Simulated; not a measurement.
Ra2+, configuration [Rn]. Method: scalar-relativistic Kohn-Sham, LDA (Slater exchange, Perdew-Wang correlation), spin-unpolarised, spherical densities, finite nucleus; Fermi nuclear charge, rms radius 5.7211 fm; computed with a radial shooting solver on a logarithmic mesh with Libxc functionals.

Unscreened Slater integrals over Kohn-Sham orbitals (cm^-1). Empty in this configuration: 7s.

integral    value
F0(6p,6p)   95968
F2(6p,6p)   52470
F0(6p,6s)  104970
G1(6p,6s)   65512
F0(6p,5d)  117330
F2(6p,5d)   38648
G1(6p,5d)   12361
G3(6p,5d)   11434
F0(6p,5p)  120070
F2(6p,5p)   32173
G0(6p,5p)  5512.1
G2(6p,5p)  7555.0
F0(6p,7s)   61236
G1(6p,7s)  7266.3
F0(6s,6s)  118450
F0(6s,5d)  139610
G2(6s,5d)   25619
F0(6s,5p)  144130
G1(6s,5p)   12232
F0(6s,7s)   63081
G0(6s,7s)  3213.0
F0(5d,5d)  198300
F2(5d,5d)  104950
F4(5d,5d)   71111
F0(5d,5p)  215310
F2(5d,5p)  111700
G1(5d,5p)  138490
G3(5d,5p)   87027
F0(5d,7s)   66212
G2(5d,7s)  2977.0
F0(5p,5p)  238740
F2(5p,5p)  128860
F0(5p,7s)   66967
G1(5p,7s)  1787.7
F0(7s,7s)   51001

Run time: the run behind this took 4.9 s of wall time on one thread (processor not recorded).
